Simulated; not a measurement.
The numbers below are computed, except where a source is named.
All-electron atom: No LVII in [Kr] 4d10 (the NIST ground configuration). Level of theory: Dirac Kohn-Sham, LB94 model potential, spin-unpolarised, spherical densities, finite nucleus; Fermi nuclear charge, rms radius 5.9 fm (estimated from 0.836 A^(1/3) + 0.57 fm) (a radial shooting solver on a logarithmic mesh with Libxc functionals).

Spin-orbit splittings of the eigenvalues, e(l+1/2) - e(l-1/2), with zeta = 2 splitting/(2l+1) and mean radii in bohr:

shell,occ.,splitting (eV),zeta (eV),<r> j=l-1/2,<r> j=l+1/2
2p,6,6533,4355,0.03794,0.04965
3p,6,1570,1047,0.1158,0.1359
3d,10,297.8,119.1,0.1165,0.1222
4p,6,501.0,334.0,0.2502,0.2820
4d,10,95.07,38.03,0.2695,0.2779

Timing: the run behind this took 0.11 s of wall time on one thread (processor not recorded).
